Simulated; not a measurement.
Isoelectronic series with 78 electrons, each ion in its NIST ground configuration. Method: Dirac Kohn-Sham, PBE, spin-unpolarised, spherical densities, point nucleus; computed with a radial shooting solver on a logarithmic mesh with Libxc functionals. Total energies (hartree) and orbital eigenvalues (eV) (* marks an orbital that is empty in some or all of the ions):

ion     configuration  E (hartree)     5f5/2*     6s1/2*      5d5/2      5d3/2      5p3/2
Cm18+  [Xe] 4f14 5d10  -31270.7262  -321.5000  -346.7355  -446.3755  -459.0573  -565.6334
Cf20+  [Xe] 4f14 5d10  -32983.5568  -386.4113  -406.2961  -521.2362  -536.1160  -649.7216
Fm22+  [Xe] 4f14 5d10  -34762.0395  -456.1632  -470.1361  -600.7705  -618.0860  -738.7455
No24+  [Xe] 4f14 5d10  -36609.2498  -530.6854  -538.3330  -684.9389  -704.9441  -832.6854
Rf26+  [Xe] 4f14 5d10  -38528.6949  -609.9227  -610.9831  -773.7098  -796.6751  -931.5295
Sg28+  [Xe] 4f14 5d10  -40524.4032  -693.8304  -688.2031  -867.0568  -893.2703  -1035.272
Hs30+  [Xe] 4f14 5d10  -42601.0398  -782.3719  -770.1320  -964.9577  -994.7253  -1143.910
Ds32+  [Xe] 4f14 5d10  -44764.0594  -875.5164  -856.9345  -1067.393  -1101.039  -1257.446

5f5/2 drops below 6s1/2 between Rf26+ and Sg28+.

Time and hardware: 8 timed runs behind this took 0.15 to 0.17 s of wall time each (median 0.16 s), on one thread (processor not recorded).
